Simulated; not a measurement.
Rg, configuration [Rn] 5f14 6d8 7s1 7d2 (a chosen configuration; the ground configuration is not known).

All-electron calculation, Dirac Kohn-Sham, exchange-only LDA, spin-unpolarised, spherical densities, point nucleus; open shells fill j = l - 1/2 first. Program: a radial shooting solver on a logarithmic mesh with Libxc functionals.

Energy parts (Ry):
| part | energy |
|---|---|
| total | -92621.1591 |
| kinetic | 133926.2706 |
| electron-nucleus | -258228.8453 |
| Hartree | 32995.8171 |
| exchange | -1314.4015 |

Orbitals (lengths in bohr, moments of r in powers of bohr; <r^-3> diverges for s and p1/2):
| orbital | occ. | eigenvalue (Ry) | <r^-3> | <r^2> | small-component weight |
|---|---|---|---|---|---|
| 1s1/2 | 2 | -13820.21 | - | 0.0001434 | 2.04e-01 |
| 2s1/2 | 2 | -2796.448 | - | 0.002045 | 5.02e-02 |
| 2p1/2 | 2 | -2707.606 | - | 0.001333 | 5.03e-02 |
| 2p3/2 | 4 | -1947.303 | 71490 | 0.002486 | 3.81e-02 |
| 3s1/2 | 2 | -746.7117 | - | 0.01355 | 1.76e-02 |
| 3p1/2 | 2 | -707.4441 | - | 0.01191 | 1.75e-02 |
| 3p3/2 | 4 | -523.9275 | 19340 | 0.01792 | 1.39e-02 |
| 3d3/2 | 4 | -468.6659 | 3504 | 0.01312 | 1.38e-02 |
| 3d5/2 | 6 | -437.1305 | 2350 | 0.01464 | 1.30e-02 |
| 4s1/2 | 2 | -212.1414 | - | 0.06110 | 6.82e-03 |
| 4p1/2 | 2 | -193.7793 | - | 0.05963 | 6.70e-03 |
| 4p3/2 | 4 | -141.6973 | 5637 | 0.08399 | 5.29e-03 |
| 4d3/2 | 4 | -114.9362 | 998.2 | 0.07983 | 5.07e-03 |
| 4d5/2 | 6 | -106.4997 | 645.1 | 0.08675 | 4.78e-03 |
| 4f5/2 | 6 | -71.32456 | 175.1 | 0.07455 | 4.43e-03 |
| 4f7/2 | 8 | -68.85257 | 158.8 | 0.07759 | 4.31e-03 |
| 5s1/2 | 2 | -54.80531 | - | 0.2371 | 2.57e-03 |
| 5p1/2 | 2 | -46.80580 | - | 0.2477 | 2.45e-03 |
| 5p3/2 | 4 | -31.95470 | 1598 | 0.3465 | 1.88e-03 |
| 5d3/2 | 4 | -20.83495 | 254.3 | 0.3934 | 1.64e-03 |
| 5d5/2 | 6 | -18.73878 | 160.6 | 0.4288 | 1.52e-03 |
| 5f5/2 | 6 | -5.71091 | 31.46 | 0.6106 | 1.08e-03 |
| 5f7/2 | 8 | -5.28250 | 27.95 | 0.6414 | 1.04e-03 |
| 6s1/2 | 2 | -10.21248 | - | 1.004 | 7.45e-04 |
| 6p1/2 | 2 | -7.42325 | - | 1.163 | 6.45e-04 |
| 6p3/2 | 4 | -4.43032 | 299.8 | 1.771 | 4.29e-04 |
| 6d3/2 | 4 | -1.41512 | 29.30 | 3.132 | 2.44e-04 |
| 6d5/2 | 4 | -1.18408 | 17.17 | 3.608 | 2.11e-04 |
| 7s1/2 | 1 | -1.28601 | - | 6.031 | 1.24e-04 |
| 7d3/2 | 2 | -0.05268 | 0.8613 | 65.03 | 1.00e-05 |
| 7d5/2 | 0 | -0.04578 | 0.5271 | 73.19 | 8.99e-06 |

The highest occupied level is 7d3/2 at -0.717 eV. Summed over all electrons, <r^2> = 192.5 bohr^2, which gives a Langevin (diamagnetic) susceptibility term of -152 x 10^-6 cm^3/mol.

Run on one thread of a shared host, so times are rough (Arm Neoverse N1): 0.33 s of CPU time, 0.33 s wall, 15 iterations on 2728 mesh points.
